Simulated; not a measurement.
The same molecule with X = B, Ga, In. PBE0-D4/def2-TZVP geometries, multiplicity 1.

Elements past krypton have def2 core potentials. Scalar relativity is left out up to krypton.

```json
{"X": "B", "molecule": "`BC(C)C`", "mean X–C bond length / Å": "1.546", "mean X–H bond length / Å": "1.199", "HOMO energy (B3LYP/def2-TZVPP) / eV": "-8.17", "LUMO energy (PBE0/def2-TZVPP) / eV": "-1.19", "LUMO energy (ωB97M-V/def2-TZVPP) / eV": "0.67"}
{"X": "In", "molecule": "`C[CH](C)[InH2]`", "mean X–C bond length / Å": "2.181", "mean X–H bond length / Å": "1.735", "HOMO energy (B3LYP/def2-TZVPP) / eV": "-6.59", "LUMO energy (PBE0/def2-TZVPP) / eV": "-1.57", "LUMO energy (ωB97M-V/def2-TZVPP) / eV": "-0.14"}
```

(1) Give the row for X = Ga, `C[CH](C)[GaH2]`. (An estimate is asked.)

Results:

(1) Computed: 
```csv
X,molecule,mean X–C bond length / Å,mean X–H bond length / Å,HOMO energy (B3LYP/def2-TZVPP) / eV,LUMO energy (PBE0/def2-TZVPP) / eV,LUMO energy (ωB97M-V/def2-TZVPP) / eV
Ga,`C[CH](C)[GaH2]`,1.986,1.577,-7.00,-1.45,0.20
```

From B to In the mean X–C bond length rises at each step, by 0.635 Å in all; the mean X–H bond length rises at each step, by 0.536 Å in all; the HOMO energy (B3LYP/def2-TZVPP) rises at each step, by 1.58 eV in all; the LUMO energy (PBE0/def2-TZVPP) falls at each step, by 0.38 eV in all; the LUMO energy (ωB97M-V/def2-TZVPP) falls at each step, by 0.81 eV in all. Bonds lengthen as the atom grows down the group.

B3LYP here is the variant with VWN-RPA as its local correlation; programs differ in this.

Positive LUMOs are unbound, so they and the gaps depend on the basis.

Wall times of runs on species here (13 atoms): PBE0-D4/def2-TZVPP single point (3 runs), 3 to 7 s each; B97M-V/def2-TZVPP single point (3 runs), 9 to 18 s each; wB97M-V/def2-TZVPP single point (3 runs), 12 to 24 s each; PBE0-D4/def2-TZVP relaxation (3 runs), 41 s to 1.8 min each; PBE0-D4/def2-TZVP vibrational analysis (3 runs), 2.5 to 10 min each. They ran on 2 to 4 threads of Arm Neoverse V2 (where recorded). Some hosts were shared, so the times are rough. The program was a development build.
